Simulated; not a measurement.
Input (wB97X-V/def2-TZVP):

Input:
```yaml
crystal:
  periodic: [false, false, false]
  atoms:
    - {symbol: O, position_ang: [0.25400641, 0.26960197, 0.01038281]}
    - {symbol: H, position_ang: [-0.60530210, -0.16674528, -0.00407789]}
    - {symbol: H, position_ang: [0.89953523, -0.44384545, -0.02398374]}
    - {symbol: H, position_ang: [-2.32628439, -1.54622504, -0.05500082]}
basis:
  gaussian:
    orbitals: def2-TZVP
hamiltonian:
  xc: {name: wB97X-V}
magnetization: {spin_polarized: true, initial_magnetization: 1}
relax: {f_tol: 0.003, max_steps: 100}
```

Output:

```
Functional definition: wB97X-V
integrals: 0.01 GiB planned
283 factors; their error is unknown
integrals: 0.04 GiB planned
102 factors; integrals over basis functions are off by at most 3.4e-6 eV
mean field: 0.15 GiB planned
mean field evaluation 1: about -2090.0154 eV, gradient 3.1e1 eV
mean field evaluation 2: about -2090.0883 eV, gradient 3.3e1 eV
mean field evaluation 4: about -2093.3988 eV, gradient 2.9e-1 eV
mean field evaluation 8: about -2093.4001 eV, gradient 9.9e-3 eV
mean field -2093.40011545 eV, -76.9310352853 hartree, gradient 5.2e-5 eV, S^2 0.750056; 0 other end points of the search recorded, 0 dependent functions left out
the calculation of the forces begins
reference -2093.40011620 eV, -76.9310353130 hartree; 6, 5 occupied and 43, 44 virtual orbitals, 283 factors
relax step   1: F+E_penalty+E_count = -2093.40011545 eV  Δ(F+E_penalty+E_count) = +0.000e0 eV  max|allowed force component| = 1.355e-1 eV/Å  Δτ_max = 0.0000 Å  (26 SCF iters, accepted)
these checks for a lower state are left out or cut short: starts, cluster_reference, orbital_swaps, neighbouring_geometries, increment
integrals: 0.01 GiB planned
283 factors; their error is unknown
integrals: 0.04 GiB planned
102 factors; integrals over basis functions are off by at most 3.4e-6 eV
mean field: 0.15 GiB planned
mean field evaluation 16: about -2093.4017 eV, gradient 4.0e-4 eV
mean field -2093.40163452 eV, -76.9310911099 hartree, gradient 1.3e-5 eV, S^2 0.750050; 0 other end points of the search recorded, 0 dependent functions left out
the calculation of the forces begins
reference -2093.40163542 eV, -76.9310911432 hartree; 6, 5 occupied and 43, 44 virtual orbitals, 283 factors
relax step   2: F+E_penalty+E_count = -2093.40163452 eV  Δ(F+E_penalty+E_count) = -1.519e-3 eV  max|allowed force component| = 6.732e-2 eV/Å  Δτ_max = 0.0188 Å  (32 SCF iters, accepted)
these checks for a lower state are left out or cut short: starts, cluster_reference, orbital_swaps, neighbouring_geometries, increment
integrals: 0.01 GiB planned
283 factors; their error is unknown
integrals: 0.04 GiB planned
102 factors; integrals over basis functions are off by at most 3.8e-6 eV
mean field: 0.15 GiB planned
mean field -2093.41113002 eV, -76.9314400633 hartree, gradient 1.4e-5 eV, S^2 0.750014; 0 other end points of the search recorded, 0 dependent functions left out
the calculation of the forces begins
reference -2093.41113217 eV, -76.9314401423 hartree; 6, 5 occupied and 43, 44 virtual orbitals, 283 factors
relax step   3: F+E_penalty+E_count = -2093.41113002 eV  Δ(F+E_penalty+E_count) = -9.496e-3 eV  max|allowed force component| = 1.878e-2 eV/Å  Δτ_max = 0.1964 Å  (35 SCF iters, accepted)
these checks for a lower state are left out or cut short: starts, cluster_reference, orbital_swaps, neighbouring_geometries, increment
integrals: 0.01 GiB planned
283 factors; their error is unknown
integrals: 0.04 GiB planned
102 factors; integrals over basis functions are off by at most 4.1e-6 eV
mean field: 0.15 GiB planned
mean field evaluation 32: about -2093.4136 eV, gradient 4.1e-3 eV
mean field -2093.41408911 eV, -76.9315488077 hartree, gradient 1.4e-5 eV, S^2 0.750005; 0 other end points of the search recorded, 0 dependent functions left out
[...]
102 factors; integrals over basis functions are off by at most 3.7e-6 eV
mean field: 0.15 GiB planned
mean field -2093.41619306 eV, -76.9316261266 hartree, gradient 2.0e-5 eV, S^2 0.750000; 0 other end points of the search recorded, 0 dependent functions left out
the calculation of the forces begins
reference -2093.41620001 eV, -76.9316263818 hartree; 6, 5 occupied and 43, 44 virtual orbitals, 283 factors
relax step  45: F+E_penalty+E_count = -2093.41619306 eV  Δ(F+E_penalty+E_count) = -2.878e-6 eV  max|allowed force component| = 2.707e-3 eV/Å  Δτ_max = 0.0027 Å  (22 SCF iters, accepted)
these checks for a lower state are left out or cut short: starts, cluster_reference, orbital_swaps, neighbouring_geometries, increment
integrals: 0.01 GiB planned
283 factors; their error is unknown
integrals: 0.04 GiB planned
102 factors; integrals over basis functions are off by at most 3.7e-6 eV
mean field: 0.15 GiB planned
mean field evaluation 352: about -2093.4156 eV, gradient 4.0e-3 eV
mean field -2093.41620860 eV, -76.9316266978 hartree, gradient 1.4e-5 eV, S^2 0.750000; 0 other end points of the search recorded, 0 dependent functions left out
the calculation of the forces begins
reference -2093.41621570 eV, -76.9316269587 hartree; 6, 5 occupied and 43, 44 virtual orbitals, 283 factors
relax step  46: F+E_penalty+E_count = -2093.41620860 eV  Δ(F+E_penalty+E_count) = -1.554e-5 eV  max|allowed force component| = 1.983e-2 eV/Å  Δτ_max = 0.0244 Å  (28 SCF iters, accepted)
these checks for a lower state are left out or cut short: starts, cluster_reference, orbital_swaps, neighbouring_geometries, increment
integrals: 0.01 GiB planned
283 factors; their error is unknown
integrals: 0.04 GiB planned
102 factors; integrals over basis functions are off by at most 3.6e-6 eV
mean field: 0.15 GiB planned
mean field -2093.41621842 eV, -76.9316270584 hartree, gradient 1.4e-5 eV, S^2 0.750000; 0 other end points of the search recorded, 0 dependent functions left out
the calculation of the forces begins
reference -2093.41622570 eV, -76.9316273259 hartree; 6, 5 occupied and 43, 44 virtual orbitals, 283 factors
relax step  47: F+E_penalty+E_count = -2093.41621842 eV  Δ(F+E_penalty+E_count) = -9.814e-6 eV  max|allowed force component| = 2.310e-2 eV/Å  Δτ_max = 0.0106 Å  (29 SCF iters, accepted)
these checks for a lower state are left out or cut short: starts, cluster_reference, orbital_swaps, neighbouring_geometries, increment
integrals: 0.01 GiB planned
283 factors; their error is unknown
integrals: 0.04 GiB planned
102 factors; integrals over basis functions are off by at most 3.6e-6 eV
mean field: 0.15 GiB planned
mean field -2093.41623600 eV, -76.9316277046 hartree, gradient 1.4e-5 eV, S^2 0.750000; 0 other end points of the search recorded, 0 dependent functions left out
the calculation of the forces begins
reference -2093.41624359 eV, -76.9316279835 hartree; 6, 5 occupied and 43, 44 virtual orbitals, 283 factors
relax step  48: F+E_penalty+E_count = -2093.41623600 eV  Δ(F+E_penalty+E_count) = -1.758e-5 eV  max|allowed force component| = 1.706e-2 eV/Å  Δτ_max = 0.0169 Å  (29 SCF iters, accepted)
these checks for a lower state are left out or cut short: starts, cluster_reference, orbital_swaps, neighbouring_geometries, increment
integrals: 0.01 GiB planned
283 factors; their error is unknown
integrals: 0.04 GiB planned
102 factors; integrals over basis functions are off by at most 3.6e-6 eV
mean field: 0.15 GiB planned
mean field -2093.41624915 eV, -76.9316281878 hartree, gradient 1.4e-5 eV, S^2 0.750000; 0 other end points of the search recorded, 0 dependent functions left out
the calculation of the forces begins
reference -2093.41625721 eV, -76.9316284840 hartree; 6, 5 occupied and 43, 44 virtual orbitals, 283 factors
relax step  49: F+E_penalty+E_count = -2093.41624915 eV  Δ(F+E_penalty+E_count) = -1.315e-5 eV  max|allowed force component| = 2.799e-2 eV/Å  Δτ_max = 0.0255 Å  (29 SCF iters, accepted)
these checks for a lower state are left out or cut short: starts, cluster_reference, orbital_swaps, neighbouring_geometries, increment
integrals: 0.01 GiB planned
283 factors; their error is unknown
integrals: 0.04 GiB planned
102 factors; integrals over basis functions are off by at most 3.6e-6 eV
mean field: 0.15 GiB planned
mean field evaluation 384: about -2093.4163 eV, gradient 3.9e-6 eV
mean field -2093.41625648 eV, -76.9316284571 hartree, gradient 3.9e-6 eV, S^2 0.750000; 0 other end points of the search recorded, 0 dependent functions left out
the calculation of the forces begins
reference -2093.41626451 eV, -76.9316287523 hartree; 6, 5 occupied and 43, 44 virtual orbitals, 283 factors
relax step  50: F+E_penalty+E_count = -2093.41625648 eV  Δ(F+E_penalty+E_count) = -7.330e-6 eV  max|allowed force component| = 1.804e-2 eV/Å  Δτ_max = 0.0008 Å  (21 SCF iters, accepted)
these checks for a lower state are left out or cut short: starts, cluster_reference, orbital_swaps, neighbouring_geometries, increment
integrals: 0.01 GiB planned
283 factors; their error is unknown
integrals: 0.04 GiB planned
102 factors; integrals over basis functions are off by at most 3.6e-6 eV
mean field: 0.15 GiB planned
mean field -2093.41626650 eV, -76.9316288255 hartree, gradient 1.4e-5 eV, S^2 0.750000; 0 other end points of the search recorded, 0 dependent functions left out
the calculation of the forces begins
reference -2093.41627458 eV, -76.9316291222 hartree; 6, 5 occupied and 43, 44 virtual orbitals, 283 factors
relax step  51: F+E_penalty+E_count = -2093.41626650 eV  Δ(F+E_penalty+E_count) = -1.002e-5 eV  max|allowed force component| = 3.277e-3 eV/Å  Δτ_max = 0.0043 Å  (30 SCF iters, accepted)
these checks for a lower state are left out or cut short: starts, cluster_reference, orbital_swaps, neighbouring_geometries, increment
integrals: 0.01 GiB planned
283 factors; their error is unknown
integrals: 0.04 GiB planned
102 factors; integrals over basis functions are off by at most 3.6e-6 eV
mean field: 0.15 GiB planned
mean field -2093.41627735 eV, -76.9316292242 hartree, gradient 1.4e-5 eV, S^2 0.750000; 0 other end points of the search recorded, 0 dependent functions left out
the calculation of the forces begins
reference -2093.41628561 eV, -76.9316295278 hartree; 6, 5 occupied and 43, 44 virtual orbitals, 283 factors
relax step  52: F+E_penalty+E_count = -2093.41627735 eV  Δ(F+E_penalty+E_count) = -1.085e-5 eV  max|allowed force component| = 8.810e-4 eV/Å  Δτ_max = 0.0119 Å  (29 SCF iters, accepted)
these checks for a lower state are left out or cut short: starts, cluster_reference, orbital_swaps, neighbouring_geometries, increment
integrals: 0.01 GiB planned
283 factors; their error is unknown
integrals: 0.04 GiB planned
102 factors; integrals over basis functions are off by at most 3.4e-6 eV
mean field: 0.15 GiB planned
mean field -2093.38977824 eV, -76.9306553998 hartree, gradient 5.7e-6 eV, S^2 0.750001; 0 other end points of the search recorded, 0 dependent functions left out
the calculation of the forces begins
reference -2093.38978943 eV, -76.9306558111 hartree; 6, 5 occupied and 43, 44 virtual orbitals, 283 factors
relax step  53: F+E_penalty+E_count = -2093.38977824 eV  Δ(F+E_penalty+E_count) = +2.650e-2 eV  max|allowed force component| = 1.135e0 eV/Å  Δτ_max = 0.1956 Å  (32 SCF iters, rejected (line search))
these checks for a lower state are left out or cut short: starts, cluster_reference, orbital_swaps, neighbouring_geometries, increment
integrals: 0.01 GiB planned
283 factors; their error is unknown
integrals: 0.04 GiB planned
102 factors; integrals over basis functions are off by at most 3.6e-6 eV
mean field: 0.15 GiB planned
mean field -2093.41627960 eV, -76.9316293067 hartree, gradient 1.9e-5 eV, S^2 0.750000; 0 other end points of the search recorded, 0 dependent functions left out
the calculation of the forces begins
reference -2093.41628790 eV, -76.9316296118 hartree; 6, 5 occupied and 43, 44 virtual orbitals, 283 factors
relax step  54: F+E_penalty+E_count = -2093.41627960 eV  Δ(F+E_penalty+E_count) = -2.245e-6 eV  max|allowed force component| = 9.644e-4 eV/Å  Δτ_max = 0.0026 Å  (22 SCF iters, accepted)
integrals: 0.01 GiB planned
283 factors; their error is unknown
integrals: 0.04 GiB planned
102 factors; integrals over basis functions are off by at most 3.6e-6 eV
mean field: 0.15 GiB planned
mean field evaluation 416: about -2093.4072 eV, gradient 9.0e-1 eV
mean field -2093.41627960 eV, -76.9316293067 hartree, gradient 2.2e-5 eV, S^2 0.750000; 1 other end points of the search recorded, 0 dependent functions left out
the calculation of the forces begins
reference -2093.41628790 eV, -76.9316296118 hartree; 6, 5 occupied and 43, 44 virtual orbitals, 283 factors
Total energy: -2093.41628790 eV, -76.9316296118 hartree
Atom 0 at     0.539209     0.313773     0.010822 Å, force    -0.000450    -0.000630    -0.000025 eV/Å
Atom 1 at    -0.420236     0.374182     0.018442 Å, force     0.000041     0.000964     0.000042 eV/Å
Atom 2 at     0.731668    -0.627227    -0.031076 Å, force     0.000238    -0.000220    -0.000011 eV/Å
Atom 3 at    -2.628685    -1.947941    -0.070867 Å, force     0.000170    -0.000114    -0.000006 eV/Å
Dipole moment:    -0.286999    -0.328424    -0.012779 e Å
```
